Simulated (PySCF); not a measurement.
# The second ionisation energy along the noble gases

All values are computed (PySCF 2.14, energy differences of UHF-based or UKS calculations, no spin-orbit coupling). Values in eV. The last column holds reference values (NIST; (s) semi-empirical, (t) theoretical, else measured). Unmarked ones compare directly (S terms, centres of terms, or small fine structure); those marked * lie between the lowest fine-structure levels and include a spin-orbit shift.

| element | configurations | UHF | PBE | PBE0 | r2SCAN | MP2 (valence) | SCS-MP2 (valence) | reference |
| --- | --- | --- | --- | --- | --- | --- | --- | --- |
| Ne (aug-cc-pwCVTZ, non-relativistic) | [He] 2s2 2p5 → [He] 2s2 2p4 | 39.252 | 41.146 | 41.004 | 41.132 | 40.775 | 40.772 | 40.963 * |
| Ar (aug-cc-pwCVTZ, non-relativistic) | [Ne] 3s2 3p5 → [Ne] 3s2 3p4 | 26.366 | 27.603 | 27.613 | 27.669 | 27.379 | 27.379 | 27.630 * |
| Kr (aug-cc-pwCVTZ-PP with ECP10MDF, ECP) | [Ar] 3d10 4s2 4p5 → [Ar] 3d10 4s2 4p4 | 23.235 | 24.256 | 24.307 | 24.400 | 24.103 | 24.105 | 24.360 * |
| Xe (aug-cc-pwCVTZ-PP with ECP28MDF, ECP) | [Kr] 4d10 5s2 5p5 → [Kr] 4d10 5s2 5p4 | 20.067 | 21.057 | 21.104 | 21.119 | 20.826 | 20.832 | 20.975 (s) * |
| Rn (aug-cc-pwCVTZ-PP with ECP60MDF, ECP) | [Xe] 4f14 5d10 6s2 6p5 → [Xe] 4f14 5d10 6s2 6p4 | 18.832 | 19.822 | 19.859 | 19.814 | 19.548 | 19.557 | 18.99 ± 0.06 (t) * |

For Rn a determinant mixes LS terms or the coupling is close to jj, so these rows are model values.

"Valence" correlates the outer s and p shells and, in groups 3 to 12 and the f block, the outer d or f shell, open or full, or the next shell where the ion has no valence electron left; the wider scheme adds the next inner shell.
